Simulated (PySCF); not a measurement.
H3BN, charge -1, singlet, at a GFN2-xTB geometry (a state made from the parent by changing its charge).

The PySCF input:
```python
from pyscf import gto, scf, cc

mol = gto.M(
    atom='''
B    -0.627947    0.205812    0.002118
N     0.613496   -0.325453   -0.004063
H    -1.603663   -0.531187   -0.011537
H    -0.936590    1.426773    0.021114
H     1.385512    0.353527    0.008278
''',
    basis='def2-svp',
    charge=-1,
    spin=0,
    verbose=3,
)

mf = scf.RHF(mol)
mf.kernel()

mycc = cc.CCSD(mf, frozen=2)
mycc.kernel()
et = mycc.ccsd_t()
print('E(CCSD(T)) = %.10f' % (mycc.e_tot + et))
```

**Question.** What does this run give for the nuclear repulsion energy, SCF-reference Mulliken (on the basis functions themselves) charges in atom order, coupled-cluster correlation energy (without the perturbative part), number of basis functions?

**Answer.** 
| Item | Result |
|---|---|
| nuclear repulsion energy | 26.7727 Eh |
| SCF-reference Mulliken (on the basis functions themselves) charges in atom order | B1 -0.01, N2 -0.44, H3 -0.26, H4 -0.30, H5 0.02 |
| coupled-cluster correlation energy (without the perturbative part) | -0.2993 Eh |
| number of basis functions | 43 |
